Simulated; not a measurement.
Gas-phase electronic energies from the program, PBE0-D4/def2-TZVP geometries. CCSD(T)/CBS is the MP2 limit (def2-TZVPP, def2-QZVPP) plus CCSD(T) − MP2 in def2-TZVPP, frozen cores. Functionals use def2-TZVPP. For Ga outer-core shells are correlated without core-valence functions, which leaves a few kJ/mol of doubt a bond. Scalar relativity is left out up to krypton. One conformer a species, not always the lowest.

Consider the isomerisation: `N[SiH2][CH2][GaH2]` → `C[N]([SiH3])[GaH2]`.

| level | ΔE (kJ/mol) | difference from CCSD(T)/CBS |
| --- | --- | --- |
| LDA (SPW92) | 18.8 | -5.3 |
| PBE-D4 | 23.0 | -1.1 |
| revPBE-D4 | 19.4 | -4.7 |
| r2SCANh-D4 | 27.0 | 2.9 |
| r2SCAN0-D4 | 28.9 | 4.8 |
| CAM-B3LYP-D4 | 18.8 | -5.3 |
| ωB97M-V | 27.8 | 3.7 |
| B2PLYP | 20.3 | -3.8 |
| PBE0 | 29.7 | 5.6 |
| r2SCANh | 27.6 | 3.5 |
| BHLYP | 23.4 | -0.7 |
| HF/def2-SVP | 3.7 | -20.4 |
| CCSD(T)/def2-SVP | -10.5 | -34.6 |
| HF/def2-QZVPP | 20.7 | -3.4 |
| MP2/def2-QZVPP | 24.5 | 0.4 |
| HF/CBS(def2) | 20.6 | -3.5 |
| CCSD(T)/CBS | 24.1 | 0 |

Largest T1 diagnostic among the species: 0.014.

From BLYP to BHLYP (50 % exact exchange), in def2-TZVPP and without D4, ΔE moves by +4.9 kJ/mol. The D4 term adds −4.2 kJ/mol with B3LYP and −2.1 kJ/mol with PBE0; it sums over pairs of atoms, weighted by their polarisabilities, and B3LYP, whose exchange is more repulsive, gets the larger term. At CCSD(T), def2-SVP lies −34.6 kJ/mol from the extrapolated value and def2-TZVPP −5.0 kJ/mol.

CCSD(T)/CBS has its own doubt, a few kJ/mol and more with outer-core shells, so smaller differences from it don't rank the levels.

B3LYP here is the variant with VWN-RPA as its local correlation; programs differ in this.

Wall-clock times of runs on species here (12 atoms): revPBE-D4/def2-TZVPP single point (2 runs), 2 to 2.3 s each; CAM-B3LYP-D4/def2-TZVPP single point (2 runs), 3.7 to 5.5 s each; r2SCANh-D4/def2-TZVPP single point (2 runs), 6 to 6.5 s each; B97M-V/def2-TZVPP single point (2 runs), 9.5 to 11 s each; MP2/def2-QZVPP single point (2 runs), 25 to 39 s each; CCSD(T)/def2-TZVPP single point (2 runs), 2.9 to 3.5 min each. They ran on 4 threads of Arm Neoverse V2. The hosts were shared with other jobs. The program was a development build.
